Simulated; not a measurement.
Calculated with an electronic-structure code (gas phase, PBE0-D4/def2-TZVP geometries, no zero-point term in ΔE). CCSD(T)/CBS is the MP2 limit (def2-TZVPP, def2-QZVPP) plus CCSD(T) − MP2 in def2-TZVPP, frozen cores. Functionals use def2-TZVPP. B3LYP here is the variant with VWN-RPA as its local correlation; programs differ in this. For Br, Ge outer-core shells are correlated without core-valence functions, which leaves a few kJ/mol of doubt a bond. Scalar relativity is left out up to krypton. Each species was taken in one conformer, which may not be the lowest.

Consider the redistribution: `[CH3][GeH]([CH3])[CH3]` + `NB(Br)Br` → `[CH3][Ge]([CH3])([CH3])[Br]` + `NBBr`.

```csv
species,B3LYP energy (Eh)
`[CH3][GeH]([CH3])[CH3]`,-2197.46335
`NB(Br)Br`,-5229.33607
`[CH3][Ge]([CH3])([CH3])[Br]`,-4771.10262
`NBBr`,-2655.71380
```

Work out ΔE.

ΔE = (-4771.10262) + (-2655.71380) − (-2197.46335) − (-5229.33607) = -0.01700 Eh = -44.6 kJ/mol. CCSD(T)/CBS gives -41.4 kJ/mol.

Largest T1 diagnostic among the species: 0.010.

From BLYP to BHLYP (50 % exact exchange), in def2-TZVPP and without D4, ΔE moves by −5.7 kJ/mol. Leaving LDA and LC-ωPBE aside and taking each functional with its dispersion term where it has one, the values, not all of them listed here, spread over 15.0 kJ/mol, from BHLYP-D4 to B97M-V. LDA lies +7.4 kJ/mol from PBE without D4. In def2-TZVPP, CCSD(T) changes the Hartree–Fock value by +15.9 kJ/mol (the triples alone add +1.7 kJ/mol) and MP2 changes it by +16.6 kJ/mol.

Wall-clock times of runs on species here (6 to 14 atoms): PBE0-D4/def2-TZVPP single point (4 runs), 1.6 to 5.5 s each on 2 to 4 threads, plus one NVIDIA H100 GPU for one of the runs; PBE0-D4/def2-TZVP vibrational analysis (4 runs), 47 s to 2.5 min each on 2 to 4 threads, plus one NVIDIA H100 GPU for one of the runs. They ran on various AMD EPYC and Intel Xeon processors (where recorded). Some hosts and some GPUs were shared, so the times are rough. The program was a development build.
